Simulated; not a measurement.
Harmonic frequencies (cm⁻¹) at PBE0-D4/def2-TZVP from the program: 139, 224, 240, 287, 360, 496, 527, 640, 668, 758, 762, 867, 1082, 1106, 1196, 1323, 1470, 1607, 1717, 1764, 3268, 3619, 3756, 3832.

Each molecule was computed in one conformer, which needn't be the lowest.

Q: Which molecule is it?
A. `NC1=NC=C1O`
B. `[AlH2][S][AlH][SiH3]`
C. `N=C=CC(=N)O`
D. `CS[S][SnH3]`

A: A.

Wall-clock times of runs on species here: PBE0-D4/def2-TZVP vibrational analysis (4 runs), 66 s to 4.4 min each. They ran on 2 to 4 threads of various AMD EPYC, Arm Neoverse and Intel Xeon processors. Shared hosts; development build.
